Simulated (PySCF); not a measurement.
**Db⁸⁵⁺: ionisation energy**

Db⁸⁵⁺ [Ar] 3d2 [3d3/2^2, M_J = 2] → Db⁸⁶⁺ [Ar] 3d1 [3d3/2^1, M_J = 3/2], as a difference of total energies. Computed with PySCF 2.14 in an even-tempered Gaussian basis (14 s from 37 bohr⁻², ratio 2.8; 13 p from 48 bohr⁻², ratio 2.8; 8 d from 48 bohr⁻², ratio 2.8; 3 f from 150 bohr⁻², ratio 3), with the two-component X2C-1e Hamiltonian. Correlated levels: [Ne] frozen; the 58 highest virtual spinors dropped. "Screened" scales the spin-orbit matrix elements by Boettger's factors to mimic the two-electron term; Breit and QED terms are absent.

```tsv
method	ionisation energy (eV)
GHF (spin-free)	12269.5
GMP2 (spin-free)	12269.2
GHF (screened spin-orbit)	12493.0
GMP2 (screened spin-orbit)	12493.0
```

Breit and QED terms and the two-electron picture change are absent.

The spin-free rows relax to the high-spin LS determinant and lack the spin-orbit shift.

The labels give the starting determinants; with spin-orbit coupling the two ends relaxed to ⟨J²⟩ = 6.00, ⟨L²⟩ = 10.22, ⟨S²⟩ = 1.76 and ⟨J²⟩ = 3.75, ⟨L²⟩ = 6.31, ⟨S²⟩ = 1.06.

For comparison: 12480 ± 220 eV (theoretical estimate listed by NIST; NIST Atomic Spectra Database, ionization energies).
